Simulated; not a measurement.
Exchange energies: the exact (Fock) value of the Kohn-Sham orbitals and density-functional approximations, in hartree. Species: Ra [Rn] 7s2; Og [Rn] 5f14 6d10 7s2 7p6; N4+ [He] 2s1; I2+ [Kr] 4d10 5s2 5p3; Cd2+ [Kr] 4d10. Method: non-relativistic Kohn-Sham, exchange-only PBE, spin-polarised, spherical densities, point nucleus; computed with a radial shooting solver on a logarithmic mesh with Libxc functionals. Every spin shell is full or empty, so the densities are truly spherical. Functionals are evaluated on that one density, not self-consistently.

functional        Ra        Og       N4+       I2+      Cd2+
exact       -401.248  -645.688  -4.66343  -173.344  -148.430
LDA          -386.46   -624.89   -4.0439   -165.09   -141.09
PBE          -399.74   -643.38   -4.6031   -172.59   -147.78
PBEsol       -394.15   -635.56   -4.4028   -169.47   -145.01
PW86         -399.42   -642.20   -4.6836   -172.95   -148.16
OPTX         -409.08   -660.46   -4.6558   -175.56   -150.21
B86b         -401.07   -645.26   -4.6451   -173.31   -148.41
G96          -402.97   -648.57   -4.6580   -173.94   -148.93
TASK         -394.03   -635.32   -4.5888   -169.52   -145.09
MVS          -401.34   -645.54   -4.6508   -173.45   -148.55

Run times: 5 timed runs behind this took 0.12 to 0.54 s of wall time each (median 0.32 s), on one thread (processor not recorded).
